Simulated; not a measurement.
CH3CuNPS⁻, that is Cu(PH3)(NCS) with one electron more. Total charge -1; doublet. Geometry PBE-D4/def2-SVP, that of the neutral singlet; atoms count from 1.

```tsv
atom	x (Å)	y (Å)	z (Å)
Cu1	-0.0642	-0.1117	0.0964
P2	0.8079	1.3908	-1.1676
H3	1.4604	2.5187	-0.5750
H4	-0.0233	2.1066	-2.0873
H5	1.8442	1.0247	-2.0846
N6	-0.7957	-1.3730	1.1559
C7	-1.2873	-2.2164	1.8611
S8	-1.9420	-3.3399	2.8010
```

The highest occupied level of the charge -1 doublet lies above zero (up to 1.43 eV). Energy differences put its binding near zero (0.04 eV; vertical, to the charge 0 singlet, at PBE0-D4/def2-TZVPD), which leaves it undecided.

(1) Estimate the Mulliken populations from the PBE0/def2-TZVPD orbitals of the program.

(2) Where does the spin sit?

(3) And the Mayer bond orders between bonded heavy atoms (over 0.3)?

## Answers

(1) 
```csv
atom,charge (e),spin (α − β),d electrons
Cu1,-0.44,0.50,9.82
P2,-0.07,0.26,–
H3,0.10,-0.01,–
H4,0.05,0.11,–
H5,0.05,0.11,–
N6,-0.45,-0.05,–
C7,0.41,0.04,–
S8,-0.64,0.02,–
```
Mulliken values and Mayer orders depend strongly on the basis. With diffuse functions, as here, like atoms can get unlike values, and bond orders can come out too low or too high.

(2) Summed by element: Cu 0.50, P 0.26, H 0.21, N -0.05, C 0.04, S 0.02, of 1 unpaired in all. Largest on single atoms: Cu1 0.50, P2 0.26, H5 0.11.

(3) Cu1–P2 1.22 (2.15 Å); Cu1–N6 1.09 (1.80 Å); N6–C7 1.58 (1.20 Å); C7–S8 1.34 (1.60 Å). Values over 0.3 also appear between atoms too far apart for a bond (N6–S8 0.39 at 2.81 Å); they arise where an orbital or an unpaired electron spreads over both atoms.
